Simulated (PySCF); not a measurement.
Predicted microwave data (PySCF 2.14.0, PBE0-D3(BJ)/def2-SVP geometry optimisation, gas phase) for one isomer of C5H8Se:

| Property | Result |
| --- | --- |
| Rotational constants | A = 5114, B = 1078, C = 900.3 MHz |
| Dipole components | \|μa\| = 2.47 D, \|μb\| = 0.80 D, \|μc\| = 0.00 D |
| Inertial defect | -6.24 u·Å² |
| κ | -0.92 |

Question: Which structure is it? (One computed conformer of each.)
A. `[CH:1]1=[CH:2][Se:3][CH2:4][CH2:5][CH2:6]1` with C1–C2–Se3–C4 6°, C2–Se3–C4–C5 -37°, Se3–C4–C5–C6 65°, C4–C5–C6–C1 -56°
B. `[CH3:1][C@H:2]1[CH:3]=[CH:4][Se:5][CH2:6]1` with C1–C2–C3–C4 147°, C3–C4–Se5–C6 -13°, C4–Se5–C6–C2 24°, C1–C2–C6–Se5 -156°
C. `[CH2:1]=[C:2]([CH:3]=[Se:4])[CH2:5][CH3:6]` with C1–C2–C3–Se4 180°, C1–C2–C5–C6 1°

Answer: C. It is C=C(C=[Se])CC, a near-prolate asymmetric top, point group Cs. The candidates at the same level (rigid rotor, commonest isotopes):

```json
{"SMILES": "C=C(C=[Se])CC", "A (MHz)": "5114", "B (MHz)": "1078", "C (MHz)": "900.3", "μa (D)": "2.47", "μb (D)": "0.80", "μc (D)": "0.00", "Δ (u·Å²)": "-6.24", "point group": "Cs", "rotor": "near-prolate asymmetric top"}
{"SMILES": "C[C@H]1C=C[Se]C1", "A (MHz)": "5607", "B (MHz)": "1579", "C (MHz)": "1283", "μa (D)": "1.55", "μb (D)": "0.08", "μc (D)": "0.04", "Δ (u·Å²)": "-16.15", "point group": "C1", "rotor": "asymmetric top"}
{"SMILES": "C1=C[Se]CCC1", "A (MHz)": "4218", "B (MHz)": "2030", "C (MHz)": "1442", "μa (D)": "1.44", "μb (D)": "0.70", "μc (D)": "0.19", "Δ (u·Å²)": "-18.27", "point group": "C1", "rotor": "asymmetric top"}
```

`C1=C[Se]CCC1` has B 88 % too high; `C[C@H]1C=C[Se]C1` has B 46 % too high. In the right answer the mirror of this Cs structure is the ab plane, so μc vanishes by symmetry. No structure here is proved a minimum.

Time and hardware: 3 timed runs behind this (PBE0-D3(BJ)/def2-SVP geometry optimisation; inputs of 14 atoms) took 38 to 62 s of wall time each, on one thread of Arm Neoverse V2 (where recorded). Some hosts were shared with other jobs.
